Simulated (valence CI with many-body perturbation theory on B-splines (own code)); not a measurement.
**E1 line list for Pa⁷⁶⁺**

Calculated by relativistic CI+MBPT: five valence electrons over a frozen Dirac-Fock core [Ne], a basis of 9 s, 9 p, 8 d, 6 f, 3 g, 1 h functions for each j, with the one-electron correlation potential Σ1 (screened to all orders), the two-electron term Σ2, the three-electron term Σ3, Breit, model QED; selected single and double excitations, second order for the rest (own B-spline code, finite nucleus).

The last digits are not significant, and no measured levels were compared; by estimate large intervals hold to a few tenths of a per cent, small ones and those within an open d or f shell to about a per cent. Among the levels kept, up to 620 cm⁻¹ of a level comes from second order outside the variational space, and about a tenth of that is noise between levels of different J, which matters for small intervals.

Lines 51 to 100 of 245 in falling wavelength, among levels below 1880.3 eV, chosen from the strongest by gf and those to the six lowest levels. Wavelengths and rates use the calculated energies. Electric multipoles are in the length gauge, E1 and E2 with the static RPA response of the core. Weak lines are less certain than strong ones. Lines between different terms over intervals too small for the method are left out, as are lines whose strength nearly cancels. The highest levels of a list are the least certain.

Levels are named by their leading jj configuration (3d3/2^4 stands for four electrons in 3d with j = 3/2), which in mixed levels can hold well under half, so a name can repeat and another be missing. Letters in brackets count levels of one name in rising energy.

```tsv
λ vac (Å)	Upper	Lower	A (s⁻¹)	S (a.u.)
46.13	(3s^2 3p1/2 3d3/2^2) J=5/2	(3s^2 3p1/2 3p3/2 3d3/2) J=5/2 [b]	2.41e+10	7.00e-03
45.93	(3s 3p1/2^2 3p3/2 3d5/2) J=5/2 [b]	(3s^2 3p1/2 3p3/2 3d5/2) J=5/2 [b]	2.90e+10	8.33e-03
45.83	(3s^2 3p1/2 3d3/2 3d5/2) J=3/2 [a]	(3s^2 3p1/2 3p3/2 3d5/2) J=1/2	7.56e+09	1.44e-03
45.42	(3s^2 3p1/2 3d3/2 3d5/2) J=7/2 [a]	(3s^2 3p1/2 3p3/2 3d5/2) J=7/2 [b]	1.17e+10	4.34e-03
45.15	(3s 3p1/2^2 3d3/2^2) J=3/2	(3s 3p1/2^2 3p3/2 3d3/2) J=3/2 [b]	6.36e+09	1.16e-03
45.10	(3s 3p1/2^2 3p3/2 3d5/2) J=7/2 [b]	(3s^2 3p1/2 3p3/2 3d5/2) J=5/2 [a]	2.97e+09	1.08e-03
44.88	(3s 3p1/2^2 3p3/2 3d3/2) J=3/2 [b]	(3s^2 3p1/2 3p3/2 3d3/2) J=3/2 [a]	2.52e+10	4.50e-03
44.87	(3s 3p1/2^2 3p3/2 3d3/2) J=5/2 [b]	(3s^2 3p1/2 3p3/2 3d3/2) J=7/2	7.60e+10	2.03e-02
44.70	(3s^2 3p1/2 3d3/2 3d5/2) J=7/2 [a]	(3s^2 3p1/2 3p3/2 3d5/2) J=5/2 [b]	6.29e+09	2.22e-03
44.59	(3s 3p1/2^2 3p3/2 3d3/2) J=3/2 [b]	(3s^2 3p1/2 3p3/2 3d3/2) J=1/2 [a]	2.27e+10	3.97e-03
44.59	(3s 3p1/2^2 3p3/2 3d5/2) J=7/2 [a]	(3s^2 3p1/2 3p3/2 3d5/2) J=7/2 [a]	8.34e+09	2.92e-03
44.42	(3s^2 3p1/2 3d3/2 3d5/2) J=5/2 [a]	(3s^2 3p1/2 3p3/2 3d5/2) J=7/2 [b]	2.94e+10	7.63e-03
44.40	(3s 3p1/2^2 3p3/2^2) J=3/2	(3s^2 3p1/2 3p3/2^2) J=3/2	3.04e+10	5.26e-03
44.29	(3s 3p1/2^2 3d3/2^2) J=5/2	(3s 3p1/2^2 3p3/2 3d3/2) J=5/2 [b]	2.00e+10	5.13e-03
44.08	(3s^2 3p1/2 3p3/2 3d3/2) J=5/2 [a]	(3s^2 3p1/2 3p3/2^2) J=5/2	1.44e+10	3.64e-03
44.06	(3s 3p1/2^2 3p3/2 3d5/2) J=7/2 [b]	(3s^2 3p1/2 3p3/2 3d5/2) J=9/2	6.84e+10	2.31e-02
43.75	(3s 3p1/2^2 3p3/2 3d3/2) J=3/2 [b]	(3s^2 3p1/2 3p3/2 3d3/2) J=5/2 [a]	4.41e+10	7.29e-03
43.58	(3s 3p1/2^2 3p3/2 3d3/2) J=5/2 [b]	(3s^2 3p1/2 3p3/2 3d3/2) J=3/2 [a]	1.08e+10	2.65e-03
43.25	(3s 3p1/2^2 3p3/2^2) J=1/2	(3s^2 3p1/2 3p3/2^2) J=3/2	4.34e+08	3.47e-05
43.03	(3s 3p1/2^2 3d3/2^2) J=5/2	(3s 3p1/2^2 3p3/2 3d3/2) J=3/2 [b]	3.66e+10	8.62e-03
42.99	(3s^2 3p1/2 3p3/2 3d3/2) J=3/2 [a]	(3s^2 3p1/2 3p3/2^2) J=5/2	4.81e+10	7.55e-03
42.73	(3s^2 3p1/2 3d3/2 3d5/2) J=9/2	(3s^2 3p1/2 3p3/2 3d5/2) J=7/2 [b]	5.30e+09	2.04e-03
42.70	(3s^2 3p1/2 3d3/2 3d5/2) J=3/2 [a]	(3s^2 3p1/2 3p3/2 3d5/2) J=5/2 [b]	8.66e+09	1.33e-03
42.42	(3s 3p1/2^2 3p3/2 3d3/2) J=3/2 [b]	(3s 3p1/2^2 3p3/2^2) J=1/2	8.56e+09	1.29e-03
42.12	(3s 3p1/2^2 3p3/2 3d3/2) J=1/2 [b]	(3s^2 3p1/2 3p3/2 3d3/2) J=3/2 [a]	1.03e+11	7.61e-03
41.94	(3s^2 3p1/2 3p3/2 3d3/2) J=5/2 [a]	(3s^2 3p1/2 3p3/2^2) J=3/2	4.83e+08	1.05e-04
41.90	(3s 3p1/2^2 3p3/2 3d3/2) J=5/2 [a]	(3s 3p1/2^2 3p3/2^2) J=5/2	7.84e+09	1.71e-03
41.90	(3s 3p1/2^2 3p3/2 3d5/2) J=5/2 [b]	(3s^2 3p1/2 3p3/2 3d5/2) J=3/2 [a]	1.36e+10	2.97e-03
41.88	(3s 3p1/2^2 3p3/2 3d5/2) J=3/2 [b]	(3s^2 3p1/2 3p3/2 3d5/2) J=5/2 [a]	2.09e+10	3.03e-03
41.86	(3s 3p1/2^2 3p3/2 3d3/2) J=1/2 [b]	(3s^2 3p1/2 3p3/2 3d3/2) J=1/2 [a]	1.58e+10	1.15e-03
41.81	(3s^2 3p1/2 3p3/2 3d3/2) J=7/2	(3s^2 3p1/2 3p3/2^2) J=5/2	3.98e+09	1.15e-03
41.69	(3s 3p1/2^2 3p3/2 3d5/2) J=7/2 [b]	(3s^2 3p1/2 3p3/2 3d5/2) J=7/2 [a]	3.27e+10	9.35e-03
41.57	(3s 3p1/2^2 3d3/2^2) J=1/2	(3s 3p1/2^2 3p3/2 3d3/2) J=1/2 [b]	5.08e+10	3.60e-03
41.57	(3s 3p1/2^2 3p3/2 3d3/2) J=3/2 [a]	(3s 3p1/2^2 3p3/2^2) J=5/2	2.94e+10	4.16e-03
41.48	(3s^2 3p1/2 3d3/2 3d5/2) J=7/2 [a]	(3s^2 3p1/2 3p3/2 3d5/2) J=5/2 [a]	5.10e+09	1.44e-03
41.37	(3s 3p1/2^2 3p3/2 3d3/2) J=3/2 [b]	(3s 3p1/2^2 3p3/2^2) J=3/2	2.03e+10	2.84e-03
41.28	(3s^2 3p1/2^2 3d3/2) J=3/2	(3s^2 3p1/2^2 3p3/2) J=3/2	2.16e+10	2.99e-03
41.20	(3s^2 3p1/2 3p3/2 3d3/2) J=1/2 [a]	(3s^2 3p1/2 3p3/2^2) J=3/2	1.00e+10	6.94e-04
40.95	(3s^2 3p1/2 3p3/2 3d3/2) J=3/2 [a]	(3s^2 3p1/2 3p3/2^2) J=3/2	7.50e+07	1.02e-05
40.72	(3s 3p1/2^2 3d3/2^2) J=3/2	(3s 3p1/2^2 3p3/2 3d3/2) J=1/2 [a]	6.50e+09	8.67e-04
40.57	(3s^2 3p1/2 3d3/2^2) J=1/2	(3s^2 3p1/2 3p3/2 3d3/2) J=1/2 [b]	3.12e+10	2.05e-03
40.21	(3s 3p1/2^2 3d3/2^2) J=3/2	(3s 3p1/2^2 3p3/2 3d3/2) J=3/2 [a]	2.61e+10	3.34e-03
40.06	(3s 3p1/2^2 3d3/2^2) J=5/2	(3s 3p1/2^2 3p3/2 3d3/2) J=7/2	1.74e+10	3.32e-03
40.00	(3s^2 3p1/2 3d3/2^2) J=5/2	(3s^2 3p1/2 3p3/2 3d3/2) J=7/2	1.47e+10	2.79e-03
39.90	(3s 3p1/2^2 3p3/2 3d3/2) J=7/2	(3s 3p1/2^2 3p3/2^2) J=5/2	1.05e+10	2.62e-03
39.75	(3s^2 3p1/2 3d3/2 3d5/2) J=3/2 [a]	(3s^2 3p1/2 3p3/2 3d5/2) J=5/2 [a]	7.06e+09	8.75e-04
39.49	(3s 3p1/2^2 3p3/2 3d5/2) J=5/2 [b]	(3s^2 3p1/2 3p3/2 3d5/2) J=7/2 [a]	4.32e+09	7.88e-04
39.19	(3s 3p1/2^2 3d3/2^2) J=1/2	(3s 3p1/2^2 3p3/2 3d3/2) J=3/2 [b]	2.54e+10	1.51e-03
38.69	(3s^2 3p1/2 3d3/2 3d5/2) J=1/2	(3s^2 3p1/2 3p3/2 3d5/2) J=3/2 [a]	1.27e+10	7.25e-04
38.59	(3s^2 3p1/2 3d3/2 3d5/2) J=7/2 [a]	(3s^2 3p1/2 3p3/2 3d5/2) J=7/2 [a]	5.40e+09	1.22e-03
```

Timing: the calculation behind this took 2.9 min of wall time on one thread of Arm Neoverse V1. The host was shared with other jobs.
